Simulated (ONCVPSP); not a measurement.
# Al: ONCV pseudisation with PBE, scalar-relativistic reference atom.

- Element: aluminium (Al)
- Generator: ONCVPSP 4.0.1
- Type: optimised norm-conserving Vanderbilt (ONCV)
- Functional: PBE
- Relativity: scalar-relativistic
- Frozen core: [Ne]
- Valence charge: 3
- Reference configuration: 3s1.5 3p1.5
- Partial waves: 3s: rc 2.30 bohr, ncon 4, nbas 7, qcut 3.5 1/bohr, 3 projectors, debl 2.6 Ha; 3p: rc 1.85 bohr, ncon 3, nbas 7, qcut 4.8 1/bohr, 2 projectors, debl 3.7 Ha
- Local potential: polynomial inside 1.45 bohr (lpopt 5, dvloc0 0 Ha)
- Core correction: Teter function, fcfact 2, rcfact 1

All-electron outer shells of the reference configuration (PBE, scalar-relativistic, ld1.x):

| shell | level (eV) | outermost node (bohr) | outermost maximum (bohr) |
| --- | --- | --- | --- |
| 2s | -109.10 | 0.16 | 0.50 |
| 2p | -70.57 | – | 0.43 |
| 3s | -8.18 | 0.80 | 2.09 |
| 3p | -3.04 | 0.82 | 2.61 |

Problem. Estimate the cutoffs (Ha) at which the residual kinetic energy of the hardest occupied pseudo-wave falls to 1 and 0.1 mHa per electron.

Solution. 5.0 Ha and 9.0 Ha. The cutoffs count occupied waves only; projector 3 of the s channel, the hardest unoccupied one, needs 28 Ha at the loose tolerance.

Problem. Does the potential have ghost states?

Solution. No bound ghost flagged; GHOST(+) flagged for s at 223.0 eV.

Problem. Which valence shell sets the plane-wave cutoff?

Solution. 3s: 5 Ha for 1 mHa per electron, against 2 Ha for 3p.

Problem. Tests: 3s2 3p1; 3s2 3p0; 3s1 3p0; 3s1 3p2. Which has the largest error in its energy relative to the reference configuration, and how large is it?

Solution. 3s2 3p0, with -5.0 meV (all-electron minus pseudo) on +3.22 eV.

The ONCVPSP run behind this took 4.5 s (wall time) on one thread (processor not recorded).
